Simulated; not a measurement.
Start from `C[NH][SnH]([F])[O]C` and change one atom or group to get `C[O][SnH2][F]`.

PBE0-D4/def2-TZVP geometries, multiplicity 1. Each molecule was computed in one conformer, which needn't be the lowest.

Elements past krypton have def2 core potentials.

```
                                          property  `C[NH][SnH]([F])[O]C`
           HOMO–LUMO gap (ωB97M-V/def2-TZVPP) / eV                  10.63
               HOMO–LUMO gap (PBE/def2-TZVPP) / eV                   3.99
             LUMO energy (ωB97M-V/def2-TZVPP) / eV                   1.25
    size of the dipole moment (PBE/def2-TZVPP) / D                   2.83
                 LUMO energy (PBE/def2-TZVPP) / eV                  -1.65
size of the dipole moment (ωB97M-V/def2-TZVPP) / D                   2.94
```

Question: What does the change do to each property? (An estimate is asked.)

Answer: the program gave:
```json
{"property": "HOMO–LUMO gap (ωB97M-V/def2-TZVPP) / eV", "`C[O][SnH2][F]`": "11.48", "shift": "0.85"}
{"property": "HOMO–LUMO gap (PBE/def2-TZVPP) / eV", "`C[O][SnH2][F]`": "4.94", "shift": "0.95"}
{"property": "LUMO energy (ωB97M-V/def2-TZVPP) / eV", "`C[O][SnH2][F]`": "1.03", "shift": "-0.22"}
{"property": "size of the dipole moment (PBE/def2-TZVPP) / D", "`C[O][SnH2][F]`": "2.21", "shift": "-0.62"}
{"property": "LUMO energy (PBE/def2-TZVPP) / eV", "`C[O][SnH2][F]`": "-1.52", "shift": "0.13"}
{"property": "size of the dipole moment (ωB97M-V/def2-TZVPP) / D", "`C[O][SnH2][F]`": "2.39", "shift": "-0.55"}
```

With PBE0 the HOMO falls by 1.00 eV and the LUMO rises by 0.10 eV, so the gap widens by about 1.10 eV. PBE moves the HOMO by -0.82 eV and ωB97M-V by -1.07 eV. Dipoles are sizes alone; their direction can turn.

Positive LUMOs are unbound, so they and the gaps depend on the basis.

Wall times of runs on species here (9 to 14 atoms): PBE0-D4/def2-TZVPP single point (2 runs), 1.6 to 2.5 s each on 2 to 4 threads, plus one NVIDIA H100 GPU for one of the runs; B97M-V/def2-TZVPP single point, 3.5 s on 4 threads; PBE0-D4/def2-TZVP relaxation (2 runs), 37 to 73 s each on 2 to 4 threads, plus one NVIDIA H100 GPU for one of the runs; PBE0-D4/def2-TZVP vibrational analysis, 75 s on 4 threads. The processor was AMD EPYC 7R13 (where recorded). Some hosts and some GPUs were shared, so the times are rough. The program was a development build.
